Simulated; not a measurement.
Species: Cm4+. Configuration: [Xe] 4f14 5d10 5f6 6p6 6f2 (not the ground configuration).

Calculated with a radial shooting solver on a logarithmic mesh with Libxc functionals: scalar-relativistic Kohn-Sham, r2SCAN, spin-polarised, spherical densities, finite nucleus; open shells are filled with parallel spins first (spin-orbit coupling, left out, can overturn this in heavy ions); meta-GGA in the generalised Kohn-Sham scheme; Fermi nuclear charge, rms radius 5.8153 fm.

Energy parts (hartree):
part                       energy
total                 -31194.1900
kinetic                37330.1982
electron-nucleus      -79351.9957
Hartree                11335.5453
exchange-correlation    -507.9379

Orbitals (lengths in bohr, moments of r in powers of bohr; r(90%) holds 90 % of the orbital's charge):
| orbital | occ. | eigenvalue (hartree) | r(90%) |
|---|---|---|---|
| 1s up | 1 | -4737.081 | 0.0238 |
| 1s down | 1 | -4737.081 | 0.0238 |
| 2s up | 1 | -903.7320 | 0.0841 |
| 2s down | 1 | -903.7325 | 0.0841 |
| 2p up | 3 | -739.8158 | 0.0830 |
| 2p down | 3 | -739.8158 | 0.0830 |
| 3s up | 1 | -233.6096 | 0.204 |
| 3s down | 1 | -233.5642 | 0.204 |
| 3p up | 3 | -188.4191 | 0.215 |
| 3p down | 3 | -188.3714 | 0.215 |
| 3d up | 5 | -151.5725 | 0.203 |
| 3d down | 5 | -151.5363 | 0.203 |
| 4s up | 1 | -63.01291 | 0.427 |
| 4s down | 1 | -62.99238 | 0.427 |
| 4p up | 3 | -48.22321 | 0.466 |
| 4p down | 3 | -48.21045 | 0.466 |
| 4d up | 5 | -34.13383 | 0.494 |
| 4d down | 5 | -34.11751 | 0.494 |
| 4f up | 7 | -19.56243 | 0.504 |
| 4f down | 7 | -19.52568 | 0.504 |
| 5s up | 1 | -16.08458 | 0.868 |
| 5s down | 1 | -15.95876 | 0.864 |
| 5p up | 3 | -11.45120 | 0.984 |
| 5p down | 3 | -11.27586 | 0.979 |
| 5d up | 5 | -6.72138 | 1.16 |
| 5d down | 5 | -6.50709 | 1.16 |
| 5f up | 6 | -2.32148 | 1.67 |
| 5f down | 0 | -2.10398 | 1.71 |
| 6s up | 0 | -4.08961 | 1.82 |
| 6s down | 0 | -3.91679 | 1.86 |
| 6p up | 3 | -2.82822 | 2.17 |
| 6p down | 3 | -2.71195 | 2.20 |
| 6d up | 0 | -1.59622 | 2.91 |
| 6d down | 0 | -1.49345 | 2.87 |
| 6f up | 2 | -0.73989 | 4.94 |
| 7p up | 0 | -1.08062 | 4.51 |
| 7f up | 0 | -0.41226 | 8.77 |

The highest occupied level is 6f up at -20.134 eV. The configuration is held as typed, so some empty levels lie below it. The electron density at the nucleus is 9.642e+06 e/bohr^3 (large components only). Spin moment in Bohr magnetons: 8. Summed over all electrons, <r^2> = 66.24 bohr^2, which gives a Langevin (diamagnetic) susceptibility term of -52.5 x 10^-6 cm^3/mol. The density falls to 0.001 e/bohr^3 at r = 4.79 bohr.

Cost: the calculation behind this took 0.3 s on one thread (processor not recorded).
